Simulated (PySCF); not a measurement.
# Ionisation energy of Md⁹²⁺ by level of theory

Md⁹²⁺ [He] 2s2 2p5 (2P) → Md⁹³⁺ [He] 2s2 2p4 (3P), as a difference of total energies. Calculation: PySCF 2.14, in an even-tempered Gaussian basis (18 s from 86 bohr⁻², ratio 2.2; 14 p from 110 bohr⁻², ratio 2.2; 5 d from 420 bohr⁻², ratio 2.4; 5 f from 630 bohr⁻², ratio 2.4; 4 g from 950 bohr⁻², ratio 2.4); the spin-free X2C one-electron Hamiltonian (Gaussian nucleus). Correlated levels: nothing frozen; virtual orbitals above 40 to 60 times the deepest correlated orbital energy dropped. The calculations carry no spin-orbit coupling.

```tsv
method	ionisation energy (eV)
UHF	33260.8
LDA	33249.8
PBE	33259.0
PBE0	33260.0
r2SCAN	33268.4
revPBE	33258.2
M06	33265.6
MP2 (all electrons)	33263.0
SCS-MP2 (all electrons)	33262.9
```

Task: How much does correlation contribute at MP2 (all electrons)?

Result: 33263.0 − (33260.8) = 2.2 eV, measured against UHF.

Spin-orbit coupling is strong in these open shells (close to jj coupling). The scalar numbers leave it out and a first-order estimate fails, so it can dominate the gap to the real levels.

For this ion Breit and QED terms and the two-electron picture change, all absent here, outweigh the differences among the correlated methods.

For comparison: 31500 ± 400 eV (theoretical estimate listed by NIST; NIST Atomic Spectra Database, ionization energies).
